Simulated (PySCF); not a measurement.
**$^{29}$Si chemical shifts**

All values are calculated (PySCF): geometry: GFN2-xTB, shielding tensors at PBE0/pcSseg-1 (GIAO). No solvent, relativity neglected, one computed conformer, equivalent nuclei averaged.

Shieldings were converted by a linear fit to measured shifts: $^{29}$Si: δ = 279.94 − 0.822σ (rms 8.9 ppm, 72 shifts, 25.8 ppm with the 6 outliers that the fit left out vs TMS, solution or neat liquid). A few per cent of atoms miss by over 2 rms, more outside the fitted compound classes.

Q: Give the $^{29}$Si shifts of `[SiH3]C[C@@H]1C=CS[SiH2]C1`, `C=C[Si@@H](Cl)[SiH2]C=O`, `[H]/N=C\[SiH2]n1cccc1`, `COC1=CO[SiH2]C=C1F`.

A: 
```tsv
compound	environment	δ (ppm)
[SiH3:1][CH2:2][C@@H:3]1[CH:4]=[CH:5][S:6][SiH2:7][CH2:8]1	Si7: silicon bonded to C, S, 2 H, in a 6-membered ring	-39.6
[SiH3:1][CH2:2][C@@H:3]1[CH:4]=[CH:5][S:6][SiH2:7][CH2:8]1	Si1: silicon bonded to C, 3 H	-66.7
[CH2:1]=[CH:2][Si@@H:3]([Cl:4])[SiH2:5][CH:6]=[O:7]	Si3: silicon bonded to C, Cl, Si, H	-18.6
[CH2:1]=[CH:2][Si@@H:3]([Cl:4])[SiH2:5][CH:6]=[O:7]	Si5: silicon bonded to C, Si, 2 H	-68.4
[H]/N=C\[SiH2]n1cccc1	silicon bonded to C, N, 2 H	-48.0
COC1=CO[SiH2]C=C1F	silicon bonded to C, O, 2 H, in a 6-membered ring	-22.2
```

Q: Match the shifts -27.7, -48.6, -62.5 ppm to `CC(=S)C1=C[SiH2]CC=CC1`, `CC(=O)O[SiH2]OCC(=O)O`, `CC#C[SiH2]O`.

A: -27.7: CC(=O)O[SiH2]OCC(=O)O (silicon bonded to 2 O, 2 H); -48.6: CC#C[SiH2]O (silicon bonded to C, O, 2 H); -62.5: CC(=S)C1=C[SiH2]CC=CC1 (silicon bonded to 2 C, 2 H, in a 7-membered ring).

Timing: 7 timed runs behind this (PBE0/pcSseg-1 NMR shielding; inputs of 11 to 22 atoms) took 12 s to 1.7 min of wall time each (median 51 s), on one thread of various Arm Neoverse processors. The hosts were shared, so the times are rough.
